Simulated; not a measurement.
The gradient vanishes at this geometry of [AlH3(NH2)]−.

```xyz
7

Al    -0.6650     0.0000     0.2986
N      1.0559     0.0000    -0.4377
H      1.9381     0.0000     0.0675
H      1.2375     0.0000    -1.4373
H     -0.9349     1.3334     1.2529
H     -1.6968     0.0000    -0.9971
H     -0.9349    -1.3334     1.2529
```
Charge -1, spin multiplicity 1.

**Question.** Is this stationary point a minimum or a saddle point for PBE/def2-TZVPD, restricted? Give the evidence from the Hessian.

**Answer.** First-order saddle, 311i cm⁻¹. Vibrational wavenumbers (cm⁻¹): 311i, 71, 429, 541, 629, 683, 722, 749, 781, 1496, 1560, 1592 (the lowest ones). The lowest imaginary mode moves mainly H4, H3. Stepping along it and relaxing lowers the energy by 0.93 kcal/mol: the bonds are kept, in a shape that is tetrahedral (that point against this one: sorted bond angles differing by up to 12°; H–Al–N–H torsions 58/61/62/179° against 0/60/120/180°), and the point group is then Cs (minimum).
